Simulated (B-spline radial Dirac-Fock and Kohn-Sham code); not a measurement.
**Auger decay of the 4p3/2 hole in No⁵⁺**

System: nobelium as No⁵⁺, [Rn] 5f11.

The computed values come from a radial B-spline solver: independent-particle radiative and Coulomb Auger rates from relativistic LDA hole-state orbitals, with Dirac-Fock energies. Kinetic energies are configuration averages from the vacuum level; the two-hole energies are estimated from single-hole states.

```csv
transition,kinetic energy (eV),width (meV),share (%)
N3-N4O4,54.78,222,2.6
N3-N4O5,71.14,320,3.8
N3-N5O4,128.1,1340,15.9
N3-N5O5,145.6,1600,18.8
N3-N6O1,–,127,1.5
N3-N5P1,240.4,274,3.2
N3-N7O1,–,299,3.5
N3-N5P2,272.3,263,3.1
N3-N5P3,295.2,227,2.7
N3-N5O6,295.4,200,2.4
N3-N5O7,298.3,245,2.9
N3-N7O2,–,206,2.4
N3-N6O3,–,559,6.6
N3-N7O3,–,676,8.0
N3-N7O5,–,115,1.4
N3-O3O5,929.0,134,1.6
```

A dash stands for an energy that rests on an unreliable hole state.

Coster-Kronig rates are the weakest part of this model and often come out 1.5 to 2.5 times too large. The listed channels hold 80 % of the non-radiative rate. Summed by principal shells, of 8.47 eV in all: NNO 75.7 %, NNP 13.8 %, NOO 8.3 %, NOP 1.4 %, NNN 0.8 %.
